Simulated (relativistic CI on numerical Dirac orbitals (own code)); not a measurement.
Inner-shell lines of Md66+

Computed by Dirac-Coulomb-Breit CI, separate exchange-only KLI orbitals for each configuration, model QED, valence Slater integrals scaled by 0.9 (own radial code, finite nucleus).

Configuration list (outside the closed core [Ne] 3s2 3d10): 3p⁶4s²4p⁵, 3p⁵4s²4p⁵4d, 3p⁵4s²4p⁵5s, 3p⁵4s²4p⁵5d, 3p⁵4s4p⁶5d, 3p⁵4s4p⁶5s, 3p⁶4s4p⁶. Levels of other configurations are missing.

The table holds the strongest lines. The upper levels have an inner-shell vacancy. Auger decay, open to those above the ionisation limit, is not computed, and radiative decays to configurations outside the model are missing too. Absolute energies can be off by a few tenths of a per cent, and at this charge the scaling can make term splittings too narrow, so close lines can change order. LS names give the leading component, which can be well under half, for lower levels too. Brackets number the levels in order of energy.

| E (eV) | Upper | Lower | A (s⁻¹) | gA (s⁻¹) |
| --- | --- | --- | --- | --- |
| 5066.3 | 3p⁵4s²4p⁵4d ²D5/2 [21] | 3p⁶4s²4p⁵ ²P°3/2 [1] | 4.12e+14 | 2.47e+15 |
| 5069.7 | 3p⁵4s²4p⁵4d ²P1/2 [23] | 3p⁶4s²4p⁵ ²P°3/2 [1] | 2.90e+14 | 5.80e+14 |
| 5070.7 | 3p⁵4s²4p⁵4d ²P1/2 [40] | 3p⁶4s²4p⁵ ²P°1/2 [2] | 4.86e+14 | 9.71e+14 |
| 5072.4 | 3p⁵4s²4p⁵4d ²P3/2 [26] | 3p⁶4s²4p⁵ ²P°3/2 [1] | 4.12e+14 | 1.65e+15 |
| 5073.5 | 3p⁵4s²4p⁵4d ²D3/2 [43] | 3p⁶4s²4p⁵ ²P°1/2 [2] | 4.59e+14 | 1.84e+15 |
| 6476.3 | 3p⁵4s²4p⁵4d ²D5/2 [58] | 3p⁶4s²4p⁵ ²P°3/2 [1] | 1.39e+14 | 8.36e+14 |
| 6476.8 | 3p⁵4s²4p⁵4d ²D3/2 [100] | 3p⁶4s²4p⁵ ²P°1/2 [2] | 1.73e+14 | 6.93e+14 |
| 6477.0 | 3p⁵4s²4p⁵4d ²P3/2 [59] | 3p⁶4s²4p⁵ ²P°3/2 [1] | 1.72e+14 | 6.90e+14 |
| 6786.6 | 3p⁵4s²4p⁵5d ²D5/2 [81] | 3p⁶4s²4p⁵ ²P°3/2 [1] | 9.12e+13 | 5.47e+14 |
| 6787.7 | 3p⁵4s²4p⁵5d ²S1/2 [83] | 3p⁶4s²4p⁵ ²P°3/2 [1] | 2.13e+14 | 4.26e+14 |
| 6788.1 | 3p⁵4s²4p⁵5d ²P3/2 [84] | 3p⁶4s²4p⁵ ²P°3/2 [1] | 1.14e+14 | 4.58e+14 |
| 6799.1 | 3p⁵4s4p⁶5d ²P°3/2 [135] | 3p⁶4s4p⁶ ²S1/2 [3] | 1.40e+14 | 5.60e+14 |
| 6799.2 | 3p⁵4s4p⁶5d ²P°1/2 [136] | 3p⁶4s4p⁶ ²S1/2 [3] | 2.46e+14 | 4.92e+14 |
| 6801.8 | 3p⁵4s²4p⁵5d ²D3/2 [119] | 3p⁶4s²4p⁵ ²P°1/2 [2] | 1.08e+14 | 4.33e+14 |
| 6801.9 | 3p⁵4s²4p⁵5d ²D5/2 [92] | 3p⁶4s²4p⁵ ²P°3/2 [1] | 1.08e+14 | 6.50e+14 |
| 6802.6 | 3p⁵4s²4p⁵5d ²P1/2 [121] | 3p⁶4s²4p⁵ ²P°1/2 [2] | 2.55e+14 | 5.11e+14 |
| 6802.8 | 3p⁵4s²4p⁵5d ²D3/2 [123] | 3p⁶4s²4p⁵ ²P°1/2 [2] | 1.44e+14 | 5.76e+14 |
| 6803.2 | 3p⁵4s4p⁶5d ²P°3/2 [139] | 3p⁶4s4p⁶ ²S1/2 [3] | 1.09e+14 | 4.38e+14 |
| 8254.7 | 3p⁵4s²4p⁵5d ²D5/2 [147] | 3p⁶4s²4p⁵ ²P°3/2 [1] | 7.17e+13 | 4.30e+14 |
| 8258.1 | 3p⁵4s²4p⁵5d ²P3/2 [151] | 3p⁶4s²4p⁵ ²P°3/2 [1] | 1.08e+14 | 4.32e+14 |

Timing: the run behind this took 0.67 s of wall time on one thread (processor not recorded).
